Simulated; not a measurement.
Reaction (formal exchange of groups at the Si–C bond): `C[SiH2][SiH](C)F` + `CC(=O)CC(C)=O` → `C[SiH](F)[SiH3]` + `CCC(=O)CC(C)=O`

Computed with an electronic-structure code on PBE0-D4/def2-TZVP structures; ΔE is electronic, products minus reactants. CCSD(T)/CBS adds triple-zeta CCSD(T) − MP2 to the extrapolated MP2 energy (def2 sets, frozen cores). Functionals use def2-TZVPP. One conformer a species, not always the lowest.

```csv
level,ΔE (kcal/mol),difference from CCSD(T)/CBS
PBE-D4,9.1,0.5
PBE0-D4,8.9,0.3
ωB97X-V,8.3,-0.3
r2SCAN,9.3,0.7
PBE0,9.0,0.4
SCS-MP2/def2-TZVPP,8.2,-0.4
CCSD/def2-TZVPP,8.1,-0.5
CCSD(T)/def2-TZVPP,8.1,-0.5
MP2/def2-QZVPP,9.0,0.4
HF/CBS(def2),7.9,-0.7
CCSD(T)/CBS,8.6,0
```

Largest T1 diagnostic among the species: 0.015.

CCSD(T)/CBS has its own doubt, a few kJ/mol and more with outer-core shells, so smaller differences from it don't rank the levels.

Wall-clock times of runs on species here: CCSD(T)/def2-TZVPP single point (4 runs), 28 s to 9.1 min each. They ran on 2 to 8 threads of various AMD EPYC, Arm Neoverse and Intel Xeon processors, plus one NVIDIA H100 GPU for one of the runs. Shared hosts and GPUs; development build.
